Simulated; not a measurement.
Species: Lr29+. Configuration: [Xe] 4f14 5d6 (the NIST ground configuration). All-electron calculation, scalar-relativistic Kohn-Sham, PBE, spin-polarised, spherical densities, finite nucleus; open shells are filled with parallel spins first (spin-orbit coupling, left out, can overturn this in heavy ions); Fermi nuclear charge, rms radius 5.95 fm (estimated from 0.836 A^(1/3) + 0.57 fm). Program: a radial shooting solver on a logarithmic mesh with Libxc functionals.

Unscreened Slater integrals over Kohn-Sham orbitals (eV). They are taken over the spin-up orbitals.

integral,value
"F0(5d,5d)",39.296
"F2(5d,5d)",20.855
"F4(5d,5d)",14.454
"F0(5d,5p)",40.814
"F2(5d,5p)",21.612
"G1(5d,5p)",27.241
"G3(5d,5p)",17.396
"F0(5d,5s)",42.523
"G2(5d,5s)",19.454
"F0(5p,5p)",42.613
"F2(5p,5p)",22.952
"F0(5p,5s)",44.668
"G1(5p,5s)",29.097
"F0(5s,5s)",47.245

Derived for the open shells (J is the average intra-shell exchange parameter used in DFT+U). 5d: Racah B = F2/49 - 5 F4/441 = 0.2617 eV, C = 35 F4/441 = 1.147 eV, C/B = 4.38, F4/F2 = 0.693, J = (F2 + F4)/14 = 2.522 eV.

Run time: the run behind this took 0.3 s of wall time on one thread (processor not recorded).
